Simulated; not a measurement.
Values are calculated unless marked as measured or tabulated.
Problem. Coulomb parameter of the 4d shell of the palladium ion Pd+ in the model configuration [Kr] 4d8 5s1, as a second difference U = [E(n + 0.5) + E(n - 0.5) - 2 E(n)] / (0.5)^2 with all orbitals relaxed. "Bare": the charge of the atom changes with n. "Screened": the 5s shell takes up the change at fixed total charge, which measures U(4d,4d) + U(5s,5s) - 2 U(4d,5s). Level of theory: Dirac Kohn-Sham, PBE, spin-unpolarised, spherical densities, finite nucleus; open shells are shared between the two j in proportion to 2j + 1; Fermi nuclear charge, rms radius 4.5318 fm (a radial shooting solver on a logarithmic mesh with Libxc functionals). Estimate both.

Solution. U(bare) = 12.334 eV, U(screened by 5s) = 2.063 eV.

Run times: 5 timed runs behind this took 0.15 to 0.16 s of wall time each (median 0.15 s), on one thread (processor not recorded).
